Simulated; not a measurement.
Task: Isoelectronic series with 51 electrons, each ion in its NIST ground configuration. Calculated with a radial shooting solver on a logarithmic mesh with Libxc functionals: non-relativistic Kohn-Sham, PBE, spin-polarised, spherical densities, point nucleus; open shells are filled with parallel spins first (spin-orbit coupling, left out, can overturn this in heavy ions). Total energies (hartree) and mean radii <r> (bohr) (* marks an orbital that is empty in some or all of the ions):

ion,configuration,E (hartree),5p down*,5p up*,5s down*,5s up*
Sb,[Kr] 4d10 5s2 5p3,-6315.44641,2.982,2.893,2.311,2.326
Xe3+,[Kr] 4d10 5s2 5p3,-7231.89079,2.036,2.022,1.808,1.813
La6+,[Kr] 4d10 5s2 5p3,-8215.1541,1.644,1.639,1.518,1.521
Nd9+,[Kr] 4d10 4f2 5s2 5p1,-9265.5173,1.445,1.437,1.357,1.353
Eu12+,[Kr] 4d10 4f3 5s2,-10384.6674,1.280,1.273,1.218,1.212
Tm18+,[Kr] 4d10 4f5,-12827.9648,1.048,1.044,1.013,1.009
Hf21+,[Kr] 4d10 4f5,-14150.5640,0.9563,0.9532,0.9296,0.9267
Re24+,[Kr] 4d10 4f5,-15540.3470,0.8808,0.8781,0.8602,0.8577
Pt27+,[Kr] 4d10 4f5,-16997.2662,0.8170,0.8147,0.8009,0.7988
Tl30+,[Kr] 4d10 4f5,-18521.2862,0.7623,0.7604,0.7497,0.7480
Po33+,[Kr] 4d10 4f5,-20112.3802,0.7148,0.7132,0.7050,0.7035
Fr36+,[Kr] 4d10 4f5,-21770.5272,0.6732,0.6717,0.6656,0.6642
Th39+,[Kr] 4d10 4f5,-23495.7105,0.6364,0.6351,0.6305,0.6293
Np42+,[Kr] 4d10 4f5,-25287.9166,0.6035,0.6023,0.5990,0.5979
Cm45+,[Kr] 4d10 4f5,-27147.1343,0.5739,0.5729,0.5707,0.5697
Es48+,[Kr] 4d10 4f5,-29073.3546,0.5472,0.5463,0.5449,0.5441
No51+,[Kr] 4d10 4f5,-31066.5696,0.5230,0.5221,0.5215,0.5207

Estimate the row of Dy15+ ([Kr] 4d10 4f5).

Result: E (hartree) -11572.6168; 5p down* 1.160; 5p up* 1.156; 5s down* 1.113; 5s up* 1.109.

Time and hardware: 18 timed runs behind this took 0.15 to 0.2 s of wall time each (median 0.16 s), on one thread (processor not recorded).
